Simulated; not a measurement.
Reactions of C2H5GeN, SMILES `C#[C][GeH2][NH2]`.

Computed with an electronic-structure code on PBE0-D4/def2-TZVP structures; ΔE is electronic, products minus reactants. CBS: MP2 limit from def2 TZ/QZ plus the TZ coupled-cluster correction, frozen cores. This one scheme is used for every species. Functionals use def2-TZVPP. def2 core potentials past Kr. For Ge, Sb, Se, Sn outer-core shells are correlated without core-valence functions, which leaves a few kJ/mol of doubt a bond. Scalar relativity is left out up to krypton. One conformer a species, not always the lowest. Close contacts that the SMILES don't draw, and that count in the energies: Cl···Al 2.55 Å in `C[O][AlH][CH2]Cl`.

```
                                                                         reaction  PBE0-D4 (kcal/mol)  r2SCAN-D4 (kcal/mol)
`C#[C][GeH2][NH2]` + `C[O][AlH][CH2]Cl` → `C#[C][GeH2][CH2]Cl` + `C[O][AlH][NH2]`               -15.3                 -15.2
  `C#[C][GeH2][NH2]` + `N[SiH2][SiH](N)O` → `[NH2][GeH2][SiH](N)O` + `C#C[SiH2]N`                -9.6                 -10.4
                       `C#[C][GeH2][NH2]` + `C[SeH]` → `C#C[Se]C` + `[NH2][GeH3]`                11.0                  11.2
            `C#[C][GeH2][NH2]` + `O[B](O)[SbH2]` → `C#[C][GeH2][SbH2]` + `NB(O)O`               -36.9                 -36.7
            `C#[C][GeH2][NH2]` + `BCO[SiH3]` → `B[CH2][GeH2][NH2]` + `C#CO[SiH3]`                -1.7                  -0.9
                        `C#[C][GeH2][NH2]` + acetylene → `C#[C][GeH2][C]#C` + NH₃                -3.2                  -2.8
             `C#[C][GeH2][NH2]` + `[NH2][SnH3]` → `C#C[NH][SnH3]` + `[NH2][GeH3]`                11.7                  12.8
 `C#[C][GeH2][NH2]` + `[NH2][GeH2][OH]` → `[NH2][GeH2][O][GeH2][NH2]` + acetylene                -8.5                  -9.5
                      `C#[C][GeH2][NH2]` + `OBF` → `[NH2][GeH2][O]BF` + acetylene                -4.6                  -5.8
`C#[C][GeH2][NH2]` + `N=[C](O)[AlH][F]` → `N=[C](O)[GeH2][NH2]` + `C#[C][AlH][F]`                -9.8                 -10.7
```

Q: Give the CCSD(T)/CBS values in the same order. (Best estimate.)

A: the program gave: -16.7, -10.2, 13.1, -35.2, 1.6, -3.1, 16.8, -9.7, -5.8, -10.2 kcal/mol.

Largest T1 diagnostic: 0.015, for `N=[C](O)[AlH][F]`.

Wall-clock times of runs on species here (4 to 13 atoms): PBE0-D4/def2-TZVPP single point (28 runs), 0.4 to 9.5 s each on 2 to 4 threads, plus one NVIDIA H100 GPU for 2 of the runs; r2SCAN-D4/def2-TZVPP single point (28 runs), 0.65 to 15 s each on 2 to 4 threads, plus one NVIDIA H100 GPU for 2 of the runs; CCSD(T)/def2-TZVPP single point (28 runs), 1.1 s to 3.8 min each on 2 to 4 threads, plus one NVIDIA H100 GPU for 4 of the runs; PBE0-D4/def2-TZVP vibrational analysis (21 runs), 6 s to 2.9 min each on 2 to 4 threads. They ran on various AMD EPYC, Arm Neoverse and Intel Xeon processors (where recorded). Some hosts and some GPUs were shared, and the program was a development build.
